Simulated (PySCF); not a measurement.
**Rn: excitation energy**

Rn [Rn] (1S) → Rn [Xe] 4f14 5d10 6s1 6p6 6d1 (3D), as a difference of total energies. All numbers are calculated (PySCF 2.14, scalar relativity by spin-free X2C-1e, in aug-cc-pwCVTZ-DK3 with one added diffuse shell each of s, d, f type (12s10p9d6f1g, 138 functions)). The calculations carry no spin-orbit coupling.

```csv
method,excitation energy (eV)
UHF,26.311
TPSSh,24.413
r2SCANh,24.835
```

The upper state lies above the first ionisation limit, where it may autoionise and the basis confines it.

The promoted electron is Rydberg-like, and one or two diffuse shells describe it only roughly, which tends to raise the upper state.
